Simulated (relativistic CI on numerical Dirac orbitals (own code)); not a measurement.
Energy levels of Lr XI

Computed by Dirac-Coulomb-Breit CI, orbitals from a KLI potential per configuration, model QED, unscaled Slater integrals (own radial code, finite nucleus).

Configurations in the expansion (outside the closed core [Xe] 4f14 5d10 6p6): 5f7 6s2, 5f9, 5f8 6s, 5f6 6s2 7s, 5f5 6s2 7s2, 5f7 7s2. Levels of other configurations are missing.

The lowest level is 5f7 6s2 8S°_7/2, with 60 % of that term; Hund's rules for 5f7 6s2 give 8S° with J = 7/2, in agreement.

```tsv
No.	Configuration	Term	J	E (cm⁻¹)	%	Next component (%)	Lifetime (s)	jj configuration (%)
1	5f7 6s2	8S°	7/2	0.0	60	27 6P°		5f5/2^5 5f7/2^2 (34)
2	5f7 6s2	8S°	7/2	26055.0	15	14 4H°	3.36e-03	5f7/2 (69)
3	5f7 6s2	6P°	5/2	37826.6	32	28 6D°	1.64e-03	5f5/2^5 5f7/2^2 (68)
4	5f7 6s2	6I°	7/2	40407.3	29	23 4H°	2.98e-03	5f5/2^5 5f7/2^2 (61)
5	5f7 6s2	6I°	9/2	41009.5	29	23 4H°	7.23e-03	5f5/2^5 5f7/2^2 (83)
6	5f7 6s2	6P°	3/2	44371.7	48	24 6D°	8.19e-02	5f5/2^5 5f7/2^2 (43)
7	5f7 6s2	6I°	17/2	45454.8	46	31 4K°		5f5/2^5 5f7/2^2 (66)
8	5f7 6s2	6I°	11/2	47623.9	49	19 4H°	7.69e-02	5f5/2^5 5f7/2^2 (53)
9	5f7 6s2	6I°	13/2	50010.3	52	15 4H°	1.36e+00	5f5/2^5 5f7/2^2 (50)
10	5f7 6s2	6D°	9/2	51380.7	27	25 6I°	6.71e-03	5f5/2^4 5f7/2^3 (60)
11	5f7 6s2	6I°	15/2	51695.4	63	19 4K°	1.18e-01	5f5/2^4 5f7/2^3 (49)
12	5f7 6s2	4D°	7/2	54812.1	25	16 6D°	2.55e-03	5f5/2^5 5f7/2^2 (55)
13	5f7 6s2	4G°	5/2	58304.3	21	16 4F°	2.26e-03	5f5/2^5 5f7/2^2 (49)
14	5f7 6s2	6I°	7/2	61485.7	25	17 6D°	1.63e-03	5f5/2^4 5f7/2^3 (51)
15	5f7 6s2	6G°	11/2	61639.8	31	19 6F°	2.21e-02	5f5/2^5 5f7/2^2 (48)
16	5f7 6s2	4F°	9/2	62806.3	19	17 6D°	7.42e-03	5f5/2^5 5f7/2^2 (49)
17	5f7 6s2	6P°	5/2	63321.5	34	20 4D°	1.71e-03	5f5/2^4 5f7/2^3 (47)
18	5f7 6s2	6D°	1/2	64095.5	84	8 4P°	3.52e-03	5f5/2^4 5f7/2^3 (57)
19	5f7 6s2	4N°	17/2	64515.2	28	27 2M°	5.01e-03	5f5/2^4 5f7/2^3 (62)
20	5f7 6s2	4D°	3/2	65101.2	27	26 6D°	4.51e-02	5f5/2^4 5f7/2^3 (42)
21	5f7 6s2	6P°	3/2	65446.3	22	20 6D°	1.96e-03	5f5/2^4 5f7/2^3 (72)
22	5f7 6s2	6H°	13/2	67431.0	17	17 4H°	9.06e-03	5f5/2^5 5f7/2^2 (56)
23	5f7 6s2	4G°	11/2	67604.7	23	19 2H°	5.12e-03	5f5/2^5 5f7/2^2 (45)
24	5f7 6s2	6G°	13/2	69516.6	36	20 4H°	1.34e-02	5f5/2^4 5f7/2^3 (40)
25	5f7 6s2	4F°	7/2	71118.8	23	22 4G°	5.64e-03	5f5/2^5 5f7/2^2 (50)
26	5f7 6s2	4D°	1/2	72357.5	50	42 6F°	9.11e-03	5f5/2^4 5f7/2^3 (45)
27	5f7 6s2	4G°	9/2	72867.6	21	17 6I°	2.68e-03	5f5/2^4 5f7/2^3 (52)
28	5f7 6s2	6G°	7/2	75170.2	29	12 6D°	1.50e-03	5f5/2^4 5f7/2^3 (60)
29	5f7 6s2	4N°	19/2	75182.3	43	24 4L°	9.87e-03	5f5/2^4 5f7/2^3 (94)
30	5f7 6s2	4I°	15/2	75278.0	26	18 2K°	6.39e-03	5f5/2^5 5f7/2^2 (54)
31	5f7 6s2	4L°	13/2	76408.3	32	26 4H°	3.82e-03	5f5/2^4 5f7/2^3 (87)
32	5f7 6s2	4N°	23/2	76703.3	52	32 2O°		5f5/2^4 5f7/2^3 (92)
33	5f7 6s2	4G°	9/2	77181.2	21	19 2H°	1.23e-02	5f5/2^4 5f7/2^3 (46)
34	5f7 6s2	6G°	5/2	78315.9	28	26 4G°	3.58e-03	5f5/2^4 5f7/2^3 (66)
35	5f7 6s2	4K°	11/2	78779.9	31	19 2I°	2.56e-03	5f5/2^4 5f7/2^3 (84)
36	5f7 6s2	4L°	15/2	79675.2	49	12 4K°	3.08e-03	5f5/2^4 5f7/2^3 (78)
37	5f7 6s2	4N°	21/2	80662.9	59	15 4M°	2.44e-01	5f5/2^4 5f7/2^3 (78)
38	5f7 6s2	6F°	5/2	80694.4	24	21 4F°	5.27e-03	5f5/2^4 5f7/2^3 (54)
39	5f7 6s2	4H°	7/2	80782.4	27	20 2G°	1.22e-03	5f5/2^4 5f7/2^3 (58)
40	5f7 6s2	4H°	11/2	81909.4	31	19 6H°	3.45e-03	5f5/2^4 5f7/2^3 (85)
41	5f7 6s2	6G°	3/2	82467.3	19	18 4D°	2.82e-03	5f5/2^4 5f7/2^3 (41)
42	5f7 6s2	4H°	9/2	82869.5	26	19 6G°	2.52e-03	5f5/2^4 5f7/2^3 (71)
43	5f7 6s2	6F°	3/2	84040.5	28	13 4D°	1.94e-03	5f5/2^4 5f7/2^3 (44)
44	5f7 6s2	4F°	5/2	84428.4	23	15 4D°	1.95e-03	5f5/2^4 5f7/2^3 (45)
45	5f7 6s2	4L°	17/2	85427.4	31	30 4N°	3.16e-03	5f5/2^3 5f7/2^4 (56)
46	5f7 6s2	4G°	9/2	85983.0	20	20 6F°	1.81e-03	5f5/2^3 5f7/2^4 (59)
47	5f7 6s2	4G°	7/2	86085.3	18	15 6H°	1.68e-03	5f5/2^4 5f7/2^3 (55)
48	5f7 6s2	4I°	11/2	86752.8	22	21 2I°	4.61e-03	5f5/2^4 5f7/2^3 (65)
49	5f7 6s2	6H°	15/2	87455.4	30	19 2K°	4.00e-03	5f5/2^4 5f7/2^3 (84)
50	5f7 6s2	6G°	7/2	88384.1	25	19 4G°	4.77e-03	5f5/2^4 5f7/2^3 (60)
51	5f7 6s2	4H°	11/2	89055.2	24	24 4G°	2.44e-03	5f5/2^3 5f7/2^4 (47)
52	5f7 6s2	4K°	15/2	89231.4	33	32 4I°	5.24e-03	5f5/2^4 5f7/2^3 (87)
53	5f7 6s2	4I°	13/2	89242.6	28	27 4H°	9.64e-03	5f5/2^4 5f7/2^3 (72)
54	5f7 6s2	4D°	3/2	89843.8	46	13 4F°	1.68e-03	5f5/2^3 5f7/2^4 (57)
55	5f7 6s2	2H°	9/2	89949.1	23	20 4I°	4.09e-03	5f5/2^4 5f7/2^3 (73)
56	5f7 6s2	4L°	19/2	90240.3	46	22 4N°	1.62e-02	5f5/2^4 5f7/2^3 (55)
57	5f7 6s2	4D°	1/2	91112.8	78	11 2P°	1.15e-02	5f5/2^4 5f7/2^3 (50)
58	5f7 6s2	4I°	13/2	91197.4	51	19 2I°	5.97e-03	5f5/2^4 5f7/2^3 (73)
59	5f7 6s2	2F°	5/2	91679.2	20	15 4G°	1.01e-03	5f5/2^3 5f7/2^4 (37)
60	5f7 6s2	2L°	17/2	91757.7	28	25 4L°	3.74e-03	5f5/2^4 5f7/2^3 (71)
61	5f7 6s2	4G°	9/2	91794.9	30	21 4H°	4.74e-03	5f5/2^4 5f7/2^3 (82)
62	5f7 6s2	4H°	11/2	92062.2	27	16 4I°	2.38e-03	5f5/2^4 5f7/2^3 (50)
63	5f7 6s2	4G°	7/2	92340.8	31	15 4D°	1.36e-03	5f5/2^4 5f7/2^3 (51)
64	5f7 6s2	4K°	13/2	92492.4	25	24 4L°	3.66e-03	5f5/2^4 5f7/2^3 (62)
65	5f7 6s2	4G°	5/2	94465.6	53	14 2F°	3.89e-03	5f5/2^4 5f7/2^3 (51)
66	5f7 6s2	4K°	11/2	95564.5	28	14 2H°	2.72e-03	5f5/2^4 5f7/2^3 (47)
67	5f7 6s2	4L°	19/2	95933.1	32	23 4M°	8.59e-03	5f5/2^4 5f7/2^3 (52)
68	5f7 6s2	2I°	13/2	96582.2	29	19 6H°	2.07e-03	5f5/2^3 5f7/2^4 (52)
69	5f7 6s2	4G°	7/2	96628.8	33	18 2G°	2.88e-03	5f5/2^4 5f7/2^3 (56)
70	5f7 6s2	4L°	17/2	96788.0	41	20 2L°	3.57e-03	5f5/2^4 5f7/2^3 (70)
```

Energies count from the lowest computed level; ° marks odd parity; lifetimes are radiative, by E1, M1, E2, M2 decay to levels of this space only; some are left blank where a channel outside the calculation adds to the decay or the decay crosses a small, uncertain gap. Filled j subshells are mostly left out of the jj labels.

The mean weight of the leading LS term, summed over parents, in these 70 levels is 33 %, and that of the leading jj configuration (from the same eigenvectors) 59 %, so jj coupling describes them better and the LS labels are nominal.

At this charge energies of transitions that change n are usually good to better than 1 %, and those within a shell (Δn = 0) to a few per cent. Terms inside the open d or f shell come out 10 to 20 % too wide with unscaled integrals. Levels and lines within the n = 5 or 6 shells can be off by up to 10 % or somewhat more, and those that change n by about 2 %, since core polarisation is missing.

LS names give the leading component of a level, which can be under half, so a name can repeat, a term be missing and a line seem to break the LS rules.

Run time: the run behind this needed 2.1 s of wall time on one thread (processor not recorded).
